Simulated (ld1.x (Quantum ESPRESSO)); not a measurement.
## Scattering properties, ultrasoft potential for rubidium

```json
{
  "Element": "Rb (Z = 37)",
  "Generator": "ld1.x (Quantum ESPRESSO) 7.5",
  "Type": "ultrasoft",
  "Functional": "LDA (PZ)",
  "Relativity": "scalar-relativistic",
  "Frozen core": "[Ar] 3d10",
  "Valence charge": "9",
  "Reference configuration": "4s2 4p6 4d0 5s0 5p0 (charge +1)",
  "Partial waves": "4s (bound): rcut 2.40, rcutus 2.60 bohr; 5s (bound, empty): rcut 2.40, rcutus 2.60 bohr; 4p (bound): rcut 2.60, rcutus 3.40 bohr; 5p (bound, empty): rcut 2.60, rcutus 3.40 bohr; 4d (bound, empty): rcut 3.55, rcutus 3.90 bohr; 4d channel at 0.8 Ry: rcut 3.55, rcutus 3.90 bohr",
  "Local potential": "all-electron potential smoothed inside 2.80 bohr (lloc = -2)",
  "Core correction": "Bessel-smoothed model core inside 1.50 bohr",
  "Augmentation charge": "PSQ, radius 2.70 bohr"
}
```

The phase is arctan(r·u′/u) with u = r·R(r), unwrapped; energies in Ry, scanned from -5 to 5 Ry. A pole is an energy at which the radial function vanishes at the test radius. The pseudo phase is shifted by a multiple of π to meet the all-electron one at the reference energy, and phase errors are pseudo minus all-electron; the curves can meet again beyond the range given. Levels narrower than the energy grid can be missing from the lists of poles.

| channel | radius (bohr) | reference energy (Ry) | poles, all-electron | poles, pseudo | unbroken range about the reference energy with phases within 0.05 rad | phase error 1 Ry above the reference energy (rad) |
| --- | --- | --- | --- | --- | --- | --- |
| s | 4.24 | -0.44 | 0.26, 3.57 | 0.26, 3.43 | below 1.5 | -0.001 |
| p | 4.24 | -0.26 | -1.58, 0.85, 4.29 | -1.58, 0.84, 4.19 | below 2.0 | -0.002 |
| d | 4.24 | -0.28 | -0.02, 2.09 | -0.01, 2.51 | below 2.2 | +0.002 |

Phases in the d channel:

```tsv
E (Ry)	all-electron	pseudo
-5.00	1.462	1.464
-4.48	1.456	1.458
-3.96	1.448	1.450
-3.44	1.438	1.441
-2.92	1.425	1.429
-2.40	1.408	1.412
-1.88	1.383	1.388
-1.36	1.339	1.345
-0.84	1.233	1.241
-0.32	-0.344	-0.343
0.20	-1.732	-1.725
0.72	-2.386	-2.384
1.24	-4.404	-4.380
1.76	-4.647	-4.614
2.28	-4.743	-4.691
2.80	-4.833	-4.736
3.32	-5.049	-4.774
3.84	-7.116	-4.819
4.36	-7.685	-4.910
4.88	-7.786	-6.058
```

The calculation behind this needed 1 s of wall time on one thread (processor not recorded).
